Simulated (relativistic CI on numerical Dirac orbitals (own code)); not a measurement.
# Inner-shell lines of Cn100+

Calculated at this level of theory: Dirac-Coulomb-Breit CI, orbitals from a KLI potential per configuration, a model potential for QED, valence Slater integrals scaled by 0.9 (own radial code, finite nucleus).

Configurations in the expansion (outside the closed core 1s2 2p6): 2s²3s², 2s3s²3p, 2s3s²4p, 2s²3s3p, 2s3s3p², 2s3s3p4p. Levels of other configurations are missing.

The table holds the strongest lines. The upper levels have an inner-shell vacancy. Auger decay, open to those above the ionisation limit, is not computed, and radiative decays to configurations outside the model are missing too. Absolute energies can be off by a few tenths of a per cent, and at this charge the scaling can make term splittings too narrow, so close lines can change order. LS names give the leading component, which can be well under half, for lower levels too. Brackets number the levels in order of energy.

```tsv
E (eV)	Upper	Lower	A (s⁻¹)	gA (s⁻¹)
30248.1	2s3s3p² ⁵P1 [8]	2s²3s3p ³P°1 [3]	3.48e+15	1.04e+16
30249.9	2s3s3p² ⁵P2 [12]	2s²3s3p ³P°2 [4]	1.64e+15	8.21e+15
30252.6	2s3s3p² ³D2 [15]	2s²3s3p ¹P°1 [5]	1.37e+15	6.84e+15
30274.1	2s3s3p² ³D3 [13]	2s²3s3p ³P°2 [4]	3.49e+15	2.44e+16
30274.6	2s3s²3p ³P°1 [6]	2s²3s² ¹S0 [1]	3.52e+15	1.06e+16
30274.7	2s3s3p² ⁵P1 [8]	2s²3s3p ³P°0 [2]	1.75e+15	5.26e+15
30278.2	2s3s3p² ¹P1 [17]	2s²3s3p ¹P°1 [5]	3.03e+15	9.08e+15
30285.5	2s3s3p² ³P1 [14]	2s²3s3p ³P°2 [4]	2.65e+15	7.94e+15
30311.3	2s3s3p² ³D2 [15]	2s²3s3p ³P°2 [4]	1.23e+15	6.15e+15
30318.1	2s3s3p² ¹D2 [19]	2s²3s3p ¹P°1 [5]	2.01e+15	1.00e+16
30323.7	2s3s3p² ³P0 [9]	2s²3s3p ³P°1 [3]	4.96e+15	4.96e+15
33341.0	2s3s3p² ³D2 [15]	2s²3s3p ³P°1 [3]	1.42e+15	7.10e+15
33341.8	2s3s3p² ³P1 [14]	2s²3s3p ³P°0 [2]	1.23e+15	3.70e+15
33375.4	2s3s²3p ¹P°1 [11]	2s²3s² ¹S0 [1]	1.71e+15	5.13e+15
33380.0	2s3s3p² ¹P1 [23]	2s²3s3p ¹P°1 [5]	2.17e+15	6.52e+15
33391.5	2s3s3p² ³P2 [21]	2s²3s3p ³P°2 [4]	2.19e+15	1.09e+16
39572.5	2s3s3p4p ³D2 [30]	2s²3s3p ³P°1 [3]	1.21e+15	6.05e+15
39632.1	2s3s3p4p ³D3 [45]	2s²3s3p ³P°2 [4]	1.26e+15	8.81e+15
39645.4	2s3s²4p ³P°1 [26]	2s²3s² ¹S0 [1]	1.32e+15	3.95e+15
39683.6	2s3s3p4p ³D2 [51]	2s²3s3p ¹P°1 [5]	9.02e+14	4.51e+15
```

Time and hardware: the run behind this took 0.34 s of wall time on one thread (processor not recorded).
